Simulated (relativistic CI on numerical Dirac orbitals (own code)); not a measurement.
Method of calculation: Dirac-Coulomb-Breit CI, orbitals from a KLI potential per configuration, model QED (radiative potential, 1s self-energy scaled to tabulated hydrogen-like ionisation energies), unscaled Slater integrals (own radial code, finite nucleus).

Configuration list (outside the closed core [Kr] 4d10): 4f¹⁴5s²5p⁶5d⁸, 4f¹⁴5s²5p⁶5d⁷5f, 4f¹⁴5s²5p⁵5d⁹, 4f¹⁴5s²5p⁶5d⁷6s, 4f¹⁴5s²5p⁶5d⁷5g, 4f¹⁴5s²5p⁵5d⁸5f, 4f¹⁴5s5p⁶5d⁹, 4f¹⁴5s²5p⁶5d⁷6p, 4f¹⁴5s²5p⁶5d⁶5f6s, 4f¹⁴5s²5p⁵5d⁸5g, 4f¹⁴5s²5p⁶5d⁶6s6p, 4f¹⁴5s5p⁶5d⁸5f, 4f¹⁴5s²5p⁶5d⁷6d, 4f¹⁴5s²5p⁵5d⁸6s, 4f¹⁴5s²5p⁶5d⁷6f, 4f¹⁴5s²5p⁶5d⁷7p, 4f¹⁴5s²5p⁵5d⁸6d, 4f¹³5s²5p⁶5d⁹, 4f¹⁴5p⁶5d⁹5f, 4f¹⁴5s²5p⁶5d⁶6s², 4f¹⁴5s²5p⁶5d⁵5f6s², 4f¹⁴5s²5p⁶5d⁵5g6s², 4f¹⁴5s²5p⁵5d⁶5f6s², 4f¹⁴5p⁶5d¹⁰, 4f¹⁴5p⁵5d¹⁰5f, 4f¹⁴5p⁶5d⁹6s, 4f¹⁴5p⁵5d¹⁰6s, 4f¹⁴5p⁵5d⁹5f6s. Double excitations out of closed p, d and f shells are left out; levels of such configurations are missing from the list, as are those of other unlisted configurations, and high levels can miss mixing partners. These lack a partner that the ground configuration has and come out too high: 4f¹⁴5s²5p⁵5d⁸5g, 4f¹⁴5s²5p⁵5d⁸6d.

At this charge energies of transitions that change n are usually good to better than 1 %, and those within a shell (Δn = 0) to a few per cent. Terms inside the open d or f shell come out 10 to 20 % too wide with unscaled integrals.

Outline of the computed level scheme of Lr XXVIII. Lowest level of each configuration: 4f¹⁴5s²5p⁶5d⁸ ³F4 at 0.000 eV; 4f¹⁴5s²5p⁵5d⁹ ¹D°2 at 157.032 eV; 4f¹⁴5s²5p⁶5d⁷5f ³G°4 at 160.907 eV; 4f¹⁴5s²5p⁶5d⁷6s ⁵F5 at 174.755 eV.

Some strong electric-dipole decays among the lowest 45 levels: 4f¹⁴5s²5p⁶5d⁷5f ³H°5 → 4f¹⁴5s²5p⁶5d⁸ ³F4 (1.8e+11 s⁻¹); 4f¹⁴5s²5p⁶5d⁷5f ³P°1 → 4f¹⁴5s²5p⁶5d⁸ ¹D2 (1.4e+11 s⁻¹); 4f¹⁴5s²5p⁶5d⁷5f ⁵D°4 → 4f¹⁴5s²5p⁶5d⁸ ³F4 (1.3e+11 s⁻¹); 4f¹⁴5s²5p⁶5d⁷5f ³D°3 → 4f¹⁴5s²5p⁶5d⁸ ³F4 (1.2e+11 s⁻¹); 4f¹⁴5s²5p⁶5d⁷5f ³D°2 → 4f¹⁴5s²5p⁶5d⁸ ¹D2 (1.0e+11 s⁻¹); 4f¹⁴5s²5p⁶5d⁷5f ³F°4 → 4f¹⁴5s²5p⁶5d⁸ ³F4 (5.3e+10 s⁻¹); 4f¹⁴5s²5p⁵5d⁹ ¹D°2 → 4f¹⁴5s²5p⁶5d⁸ ¹D2 (1.3e+10 s⁻¹); 4f¹⁴5s²5p⁵5d⁹ ³D°3 → 4f¹⁴5s²5p⁶5d⁸ ³F4 (1.3e+10 s⁻¹).

LS names give the leading component of a level, which can be under half, so a name can repeat, a term be missing and a line seem to break the LS rules.

Cost: the calculation behind this took 10 s (wall time) on one thread of Arm Neoverse V1. The host was shared with other jobs.
